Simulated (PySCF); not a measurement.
Geometry (Å), atoms numbered from 1 in this order:
```xyz
24

Ga   -0.101   -0.177   -0.007
N    -0.069   -0.193    2.302
C    -1.417   -0.306    2.825
C     0.659    0.955    2.810
H     0.452   -1.047    2.497
H    -1.894   -1.208    2.418
H    -2.005    0.562    2.490
H    -1.450   -0.344    3.931
H     0.712    0.978    3.916
H     1.679    0.955    2.401
H     0.163    1.875    2.466
N    -0.126   -0.164   -2.316
C     0.493   -1.370   -2.834
C     0.467    1.058   -2.825
H    -1.124   -0.174   -2.519
H    -0.024   -2.251   -2.431
H     1.539   -1.410   -2.492
H     0.486   -1.419   -3.940
H     0.463    1.113   -3.930
H    -0.071    1.926   -2.418
H     1.510    1.121   -2.478
H     1.496   -0.154   -0.038
H    -0.920    1.194    0.023
H    -0.882   -1.572   -0.004
```

Geometry: PBE0-D3(BJ)/def2-SVP; GIAO shifts from PySCF 2.14.0 with density-fitted response routines, gas phase, non-relativistic, averaged over equivalent atoms.

At PBE/pcSseg-1 (pcSseg-2 on Ga) (250 basis functions):
| atoms | δ (ppm) |
| --- | --- |
| Ga1 | 235.5 |
| N2/N12 | 58.0 |
| C3/C4/C13/C14 | 39.2 |
| H22/H23/H24 | 3.96 |
| H6/H7/H8/H9/H10/H11/H16/H17/H18/H19/H20/H21 | 2.27 |
| H5/H15 | 0.33 |

Shifts are taken against calculated references (same method and geometry level): [Ga(H2O)6]3+ for ⁷¹Ga (σref 1747.17); NH3 for ¹⁵N (σref 265.06); TMS for ¹³C (σref 180.03), ¹H (σref 31.20).

Q: Predict the values at PBE0/pcSseg-1 (pcSseg-2 on Ga) on the same geometry.

A: 
```json
{"atoms": "Ga1", "δ at PBE0/pcSseg-1 (pcSseg-2 on Ga)": "241.1", "change": "+5.6"}
{"atoms": "N2/N12", "δ at PBE0/pcSseg-1 (pcSseg-2 on Ga)": "48.1", "change": "-9.9"}
{"atoms": "C3/C4/C13/C14", "δ at PBE0/pcSseg-1 (pcSseg-2 on Ga)": "37.9", "change": "-1.3"}
{"atoms": "H22/H23/H24", "δ at PBE0/pcSseg-1 (pcSseg-2 on Ga)": "3.78", "change": "-0.18"}
{"atoms": "H6/H7/H8/H9/H10/H11/H16/H17/H18/H19/H20/H21", "δ at PBE0/pcSseg-1 (pcSseg-2 on Ga)": "2.24", "change": "-0.03"}
{"atoms": "H5/H15", "δ at PBE0/pcSseg-1 (pcSseg-2 on Ga)": "0.22", "change": "-0.11"}
```

References, each an isolated molecule treated in the same way: ⁷¹Ga (σ = 1817.03 ppm) vs [Ga(H2O)6]3+; ¹⁵N (σ = 265.67 ppm) against NH3; ¹³C (σ = 184.41 ppm), ¹H (σ = 31.27 ppm) against TMS.

The largest change is at N2/N12 (nitrogen bonded to 2 C, Ga, H). Cost: 250 basis functions.

Relativistic effects, spin–orbit coupling among them, are left out; they matter for Ga and for the light atoms bonded to it. Experimental scales use liquid or dissolved standards, which lie at an offset from isolated NH3 (liquid NH3: subtract about 20 ppm).

Wall times with 24 atoms in the input: PBE/pcSseg-1 Ga:pcSseg-2 NMR shielding, 36 s; PBE0/pcSseg-1 Ga:pcSseg-2 NMR shielding, 40 s. They ran on 2 threads of Intel Xeon Platinum 8488C. The times give a sense of scale, and aren't a controlled comparison. The hosts were shared with other jobs.
